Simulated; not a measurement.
A nudged elastic band was laid between two geometries of ClFGeH$_{2}$ (5 atoms, charge 0, multiplicity 1).

Computed with RKS B3LYP-D4/def2-TZVP.

```yaml
movable_images: 5
climbing_image: yes
spring: 5.0 eV/Å²
optimiser: quadratic models (default)
start_path: through a guess of the saddle point
force_threshold: 0.03 eV/Å
iteration_limit: 60
end_points: relaxed
```

First end point:

```xyz
5
Properties=species:S:1:pos:R:3
Ge 0.181 0.021 0.228
H 0.208 -0.068 1.755
F 1.836 -0.020 -0.312
H -0.461 1.260 -0.398
Cl -0.764 -1.741 -0.565
```

Last end point:

```xyz
5
Properties=species:S:1:pos:R:3
Ge -0.791 0.615 0.539
H 1.314 -0.810 0.439
F 1.545 0.035 0.795
H -0.356 1.172 -0.898
Cl -0.713 -1.558 -0.166
```

**Question.** What changes between the two ends?

**Answer.** Bonds broken: Ge1–H2, Ge1–F3. Bonds formed: H2–F3. ClFGeH2 becomes ClGeH + FH.

**Question.** Give the energies along the band, and the barrier.

**Answer.** The forces met the threshold. The highest image is number 2 of 0 to 6, 2.54 eV above the first end and 1.23 eV above the last; the last end lies 1.31 eV above the first. Neighbouring images differ by up to 1.7 eV, so the band resolves the path poorly. A vibrational analysis at the climbing image gives one clearly imaginary mode, 1354i cm⁻¹: a first-order saddle point. The orbitals stay closed-shell, which can raise the energy where a bond breaks towards radicals; this wasn't checked here.

```json
{"image": "0", "path coordinate (Å)": "0.00", "energy (eV)": "0.00", "Ge1–H2 (Å)": "1.53", "Ge1–F3 (Å)": "1.74", "H2–F3 (Å)": "2.63"}
{"image": "1", "path coordinate (Å)": "0.64", "energy (eV)": "0.81", "Ge1–H2 (Å)": "1.51", "Ge1–F3 (Å)": "1.78", "H2–F3 (Å)": "1.99"}
{"image": "2", "path coordinate (Å)": "1.28", "energy (eV)": "2.54", "Ge1–H2 (Å)": "1.64", "Ge1–F3 (Å)": "2.04", "H2–F3 (Å)": "1.30"}
{"image": "3", "path coordinate (Å)": "1.91", "energy (eV)": "1.60", "Ge1–H2 (Å)": "2.32", "Ge1–F3 (Å)": "2.43", "H2–F3 (Å)": "0.94"}
{"image": "4", "path coordinate (Å)": "2.55", "energy (eV)": "1.46", "Ge1–H2 (Å)": "2.93", "Ge1–F3 (Å)": "2.52", "H2–F3 (Å)": "0.93"}
{"image": "5", "path coordinate (Å)": "3.19", "energy (eV)": "1.39", "Ge1–H2 (Å)": "2.90", "Ge1–F3 (Å)": "2.52", "H2–F3 (Å)": "0.93"}
{"image": "6", "path coordinate (Å)": "3.82", "energy (eV)": "1.31", "Ge1–H2 (Å)": "2.54", "Ge1–F3 (Å)": "2.42", "H2–F3 (Å)": "0.95"}
```

**Question.** What is the geometry of the highest image?

**Answer.** 
```xyz
5
Properties=species:S:1:pos:R:3:forces:R:3
Ge -0.267 0.057 0.344 -0.01 0.00 0.01
H 0.983 -0.053 1.398 0.00 0.00 0.01
F 1.771 -0.039 0.366 0.01 0.00 0.00
H -0.556 1.194 -0.672 0.00 0.00 -0.01
Cl -0.930 -1.706 -0.729 0.00 0.00 0.00
```

The band took 12 iterations and roughly 4 core-minutes.

The run took 67 s on 4 threads of Arm Neoverse V2 (shared host), peak memory 0.27 GiB.
